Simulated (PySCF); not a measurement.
A PySCF script (with the pyscf-properties extension) for the NMR shieldings of `InChI=1S/C3H5.C2H.Al.BrH/c1-2-3-1;1-2;;/h1H,2-3H2;1H;;1H/q;;+1;/p-1`, on a GFN2-xTB geometry:

```python
import basis_set_exchange as bse
import numpy as np
from pyscf import gto, dft
from pyscf.prop import nmr

atoms = """
C     3.048992   -0.539156    1.133852
C     2.162183   -0.528466    0.309166
Al    0.798332   -0.564381   -1.068236
Br    1.401281   -1.329773   -3.108436
C    -1.039302    0.044911   -0.701749
C    -1.162892    1.188698    0.291762
C    -1.533975   -0.182359    0.717157
H     3.812080   -0.541898    1.862451
H    -1.833934    0.027155   -1.452379
H    -1.947286    1.915701    0.138173
H    -0.254845    1.613078    0.702813
H    -0.876607   -0.685294    1.416244
H    -2.578415   -0.417729    0.862862
"""
names = dict.fromkeys(["C", "Al", "Br", "H"], "pcSseg-1")
basis = {el: gto.basis.parse(bse.get_basis(n, elements=[el], fmt="nwchem")) for el, n in names.items()}
mol = gto.M(atom=atoms, basis=basis, charge=0, verbose=0)
mf = dft.RKS(mol, xc="PBE0")
mf.grids.level = 2
mf.grids.alignment = dft.numint.BLKSIZE   # the property module wants whole blocks of grid points
mf.conv_tol = 1e-9
mf.kernel()

calc = nmr.RKS(mf)   # GIAO
C = mf.mo_coeff
Co = C[:, mf.mo_occ > 0]
resp = mf.gen_response(singlet=True, hermi=2)
def vind(x):   # induced exchange potential for any number of trial vectors
    d = np.einsum("pi,xij,qj->xpq", C, 2 * x.reshape(-1, C.shape[1], Co.shape[1]), Co, optimize=True)
    return np.einsum("xpq,pi,qj->xij", resp(d - d.transpose(0, 2, 1)), C, Co, optimize=True).ravel()
mo1, _ = nmr.rhf.solve_mo1(calc, with_cphf=vind)
sigma = calc.kernel(mo1)
for i, s in enumerate(sigma):   # ppm
    print("%2d %-2s %9.2f" % (i, mol.atom_pure_symbol(i), np.trace(s) / 3))
```

Question: What are the results?

Answer: 
```
 0 C      79.99
 1 C      94.60
 2 Al    365.22
 3 Br   2556.98
 4 C     188.36
 5 C     185.02
 6 C     184.94
 7 H      29.93
 8 H      31.83
 9 H      30.95
10 H      31.21
11 H      31.20
12 H      30.95
```

These numbers come from an equivalent density-fitted implementation of the same equations, which agrees with the script to about 0.01 ppm for H and up to a few tenths of a ppm for heavy atoms, so last digits may differ.

Relativistic effects, spin–orbit coupling among them, are left out; they matter for Br and for the light atoms bonded to it.

Size and cost of the density-fitted run: 180 basis functions, 49 s wall time on 1 thread of an Arm Neoverse N1, shared host; peak memory 0.86 GiB.
